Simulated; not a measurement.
# Energy profile

The step: CH₄AlClO ([CH3][Al]([OH])[Cl]) + H₂ → CH₄AlCl ([CH3][AlH][Cl]) + H₂O (still joined by a long Al–O bond); bonds formed: Al1–H6, O2–H5; bonds broken: H5–H6; bonds weakened to dative contacts: Al1–O2 (atoms numbered as in the saddle structure below).

Al1  (0.173, -0.018, 0.443)
O2  (1.359, 1.088, -0.452)
C3  (-1.105, -1.018, -0.604)
Cl4  (1.148, -0.863, 2.118)
H5  (0.564, 1.715, 0.237)
H6  (-0.314, 1.629, 0.846)
H7  (2.265, 1.154, -0.135)
H8  (-1.945, -1.354, 0.009)
H9  (-1.505, -0.421, -1.428)
H10  (-0.639, -1.911, -1.033)
(Å)

Electronic energies by CCSD(T) at an estimated basis limit (MP2 extrapolated from triple and quadruple zeta, plus CCSD(T) − MP2 in triple zeta), on PBE0-D4/def2-TZVP structures; CH₆AlClO, singlet; no counterpoise correction. Basis: def2-TZVPP and def2-QZVPP; cores frozen in the correlated methods. Extrapolation: Hartree–Fock as exp(−7.88 √X), correlation as X^−2.97.

Question: Give the profile in kJ/mol, counted from the separated reactants. (Judge from chemistry; the value comes from the calculation.)

Answer: The calculation gives:
| point | kJ/mol |
| --- | --- |
| separated: CH₄AlClO (linked as [CH3][Al]([OH])[Cl]; Al1, O2, C3, Cl4, H7, H8, H9, H10; singlet) + H₂ (H5, H6; singlet) | 0.0 |
| start structure | -6.2 |
| saddle | 105.2 |
| end structure | 30.6 |
| separated: CH₄AlCl (linked as [CH3][AlH][Cl]; Al1, C3, Cl4, H6, H8, H9, H10; singlet) + H₂O (O2, H5, H7; singlet) | 124.1 |

The T1 diagnostic stays at or below 0.011.

For scale, one of the runs: CCSD(T)/def2-TZVPP, 230 basis functions, launched by `dft run in.yaml --threads 4 --pin off --events-out ev --progress --plain --max-ram 9574MiB`. Time: 69 s of wall clock on 4 CPU threads of an Arm Neoverse V1; the host was shared. Peak host memory: 3.8 GiB.
